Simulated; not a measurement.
Reactions of C₂H₆Se₂ (`C[Se][Se]C`).

Gas-phase electronic energies from the program, PBE0-D4/def2-TZVP geometries. CCSD(T)/CBS is the MP2 limit (def2-TZVPP, def2-QZVPP) plus CCSD(T) − MP2 in def2-TZVPP, frozen cores. This one scheme is used for every species, atoms too. For atomizations the MP2-based limit and the directly extrapolated one differ by several kJ/mol either way, and by 10 to 25 for some Ge, Se and Sn compounds, so smaller differences from it don't rank the levels. No spin–orbit coupling; open shells (•) take unrestricted orbitals. Spin–orbit coupling would lower the free atoms: a little for C; clearly for Se. Bonds to Se are less sure, by a few kJ/mol each and by 10 to 20 or more in all where they break to atoms, as the def2 sets lack core-valence functions. Scalar relativity is left out up to krypton. Each species was taken in one conformer, which may not be the lowest.

**Question.** Order these by ΔE at CCSD(T)/CBS, lowest first. (Estimate.)
A. `C[Se][Se]C` + `C=S` → `C[Se]C=S` + `C[SeH]`
B. `C[Se][Se]C` → 2 C• + 6 H• + 2 Se•
C. `C[Se][Se]C` + `B[Se][SiH2]C` → `C[SiH2][Se][Se]C` + `B[Se]C`
D. `C[Se][Se]C` + `F[Si](F)(F)B(Cl)Cl` → `C[Se][Si](F)(F)F` + `C[Se]B(Cl)Cl`
E. `C[Se][Se]C` + `F[SiH2]Cl` → `C[Se][SiH](F)Cl` + `C[SeH]`
F. `C[Se][Se]C` + `[SiH3][SiH]1C=CS1` → `C[Se][Se][SiH3]` + `C[SiH]1C=CS1`
G. `C[Se][Se]C` + `[SiH3][SeH]` → `C[Se][Se][SiH3]` + `C[SeH]`

**Answer.** D (-1.38 eV), F (-1.09 eV), E (-0.42 eV), C (-0.08 eV), G (+0.06 eV), A (+0.26 eV), B (+35.10 eV).

Largest T1 diagnostic: 0.016, for `C=S`.

Wall-clock times of runs on species here (4 to 13 atoms): PBE0-D4/def2-TZVPP single point (16 runs), 0.6 to 7 s each on 2 to 4 threads, plus one NVIDIA H100 GPU for one of the runs; PBE0-D4/def2-TZVP vibrational analysis (14 runs), 12 s to 5.1 min each on 2 to 4 threads, plus one NVIDIA H100 GPU for one of the runs. They ran on various AMD EPYC, Arm Neoverse and Intel Xeon processors (where recorded). Some hosts and some GPUs were shared, so the times are rough. The program was a development build.
